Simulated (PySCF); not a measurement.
tin atom (Sn), triplet (all electrons, no relativity). Base run: M062X/STO-3G (PySCF).

Geometry (Å):
```xyz
1

Sn     0.0000     0.0000     0.0000
```
Charge 0, spin multiplicity 3.
Orbitals are unrestricted.
All else is at PySCF's defaults.
Base energy -5965.38965 Eh.

Each row names what was changed in the base input (with any setting that the change needs).

```tsv
change	ΔE vs base (eV)	<S^2>	SCF cycles	outcome
base	0.00	2.000	4	converged
charge = 1; multiplicity = 4	8.54	3.750	6	converged
charge = 2; multiplicity = 3; reference = restricted open-shell	21.92	2.000	5	converged
charge = -1; multiplicity = 2	6.27	0.750	7	converged
charge = 1; multiplicity = 2	4.27	0.750	4	converged
charge = 0; multiplicity = 7	-	-	-	stopped with an error
reference = restricted open-shell	0.00	2.000	5	converged
charge = -1; multiplicity = 2; reference = restricted open-shell	6.27	0.750	5	converged
charge = 0; multiplicity = 5	3.59	6.000	5	converged
charge = 1; multiplicity = 4; reference = restricted open-shell	8.54	3.750	5	converged
charge = 2; multiplicity = 3	21.92	2.000	6	converged
charge = 0; multiplicity = 1	1.63	0.000	4	converged
```

Open shells are given as the SCF converged; they aren't shown to be the lowest states, and a large step between rows can be another state.

All states are at the same geometry, so the differences are vertical. Another spin state of an ion may lie lower. Anions depend strongly on diffuse functions, and one that lies above the neutral species isn't bound at this level. A row whose <S^2> is well above S(S+1) is a mixture of spin states.

- charge = 0; multiplicity = 7: ended with `RuntimeError: Failed to assign mo_occ. nelec (28, 22) > Nmo (27)`
